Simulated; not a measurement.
Hs3+, 105 electrons, occupied as [Rn] 5f14 6d4.25 7s0.75 (fractional occupations, a model configuration). All-electron calculation, Dirac Kohn-Sham, AM05, spin-unpolarised, spherical densities, finite nucleus; open shells fill j = l - 1/2 first; Fermi nuclear charge, rms radius 5.97 fm (estimated from 0.836 A^(1/3) + 0.57 fm). Program: a radial shooting solver on a logarithmic mesh with Libxc functionals.

Radial electron density D(r) = 4 pi r^2 rho(r):

| r (bohr) | D(r) (e/bohr) |
|---|---|
| 0.0008733 | 50.50 |
| 0.001025 | 59.89 |
| 0.001203 | 70.56 |
| 0.001411 | 82.50 |
| 0.001656 | 95.63 |
| 0.001928 | 109.0 |
| 0.002263 | 123.8 |
| 0.002655 | 138.8 |
| 0.003116 | 153.4 |
| 0.003657 | 166.6 |
| 0.004291 | 177.6 |
| 0.004996 | 185.0 |
| 0.005862 | 188.7 |
| 0.00688 | 188.0 |
| 0.008073 | 183.1 |
| 0.009474 | 175.2 |
| 0.01112 | 166.7 |
| 0.01294 | 160.9 |
| 0.01519 | 160.3 |
| 0.01782 | 167.3 |
| 0.02092 | 181.6 |
| 0.02455 | 199.0 |
| 0.02858 | 212.5 |
| 0.03353 | 217.0 |
| 0.03935 | 208.8 |
| 0.04618 | 192.7 |
| 0.05419 | 180.2 |
| 0.0636 | 182.4 |
| 0.07404 | 198.3 |
| 0.08688 | 216.1 |
| 0.102 | 215.7 |
| 0.1196 | 191.4 |
| 0.1404 | 160.7 |
| 0.1648 | 149.0 |
| 0.1918 | 159.3 |
| 0.2251 | 169.1 |
| 0.2642 | 152.6 |
| 0.31 | 113.7 |
| 0.3638 | 79.31 |
| 0.4235 | 66.73 |
| 0.497 | 66.88 |
| 0.5832 | 64.44 |
| 0.6844 | 54.02 |
| 0.8032 | 40.81 |
| 0.9425 | 29.77 |
| 1.097 | 21.86 |
| 1.288 | 15.30 |
| 1.511 | 10.07 |
| 1.773 | 6.206 |
| 2.081 | 3.588 |
| 2.442 | 1.913 |
| 2.843 | 0.9371 |
| 3.336 | 0.3690 |
| 3.915 | 0.1137 |
| 4.594 | 0.02579 |
| 5.391 | 0.004051 |
| 6.327 | 0.0004120 |

D(r) has 5 maxima, at r = 0.00620, 0.0327, 0.0941, 0.223, 0.513 bohr, and minima at 0.0142, 0.0578, 0.163, 0.448 bohr, inside which lie 2.20, 10.66, 30.43, 63.73 electrons.

Cost: the run behind this took 0.31 s (wall time) on one thread of Arm Neoverse N1. The host was shared, so the time is rough.
